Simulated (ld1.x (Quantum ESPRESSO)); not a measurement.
**Ce (Z = 58): TM pseudisation with PBEsol, scalar-relativistic reference atom.**

| Item | Value |
| --- | --- |
| Element | cerium |
| Generator | ld1.x (Quantum ESPRESSO) 7.5 |
| Type | norm-conserving Troullier–Martins (Kleinman–Bylander form) |
| Functional | PBEsol |
| Relativity | scalar-relativistic |
| Frozen core | [Kr] 4d10 |
| Valence charge | 12 |
| Reference configuration | 4f2 5s2 5p6 5d0 6s2 6p0 |
| Partial waves | 5p (bound): rc 2.40 bohr; 5d (bound, empty): rc 3.20 bohr; 4f (bound): rc 1.00 bohr; 5s (bound): rc 2.20 bohr |
| Local potential | the s channel |
| Core correction | Bessel-smoothed model core, default radius (core density twice the valence density) |

Occupied shells without a wave of their own: 6s. They enter only through the test configuration that unscreens the potential, and ld1.x also counts them in the model core charge.

(1) Does this generation succeed?

## Answers

(1) No. ld1.x (Quantum ESPRESSO) 7.5 stopped with "run_pseudo: Errors in PS-KS equation": the pseudo-atom solver did not find the valence states with the expected number of nodes, which is the usual sign of a ghost state. Before that it printed "Warning: n=4, l=3 expected 0 nodes, found 1".

Run time: the run behind this lasted 0.96 s of wall time on one thread (processor not recorded).
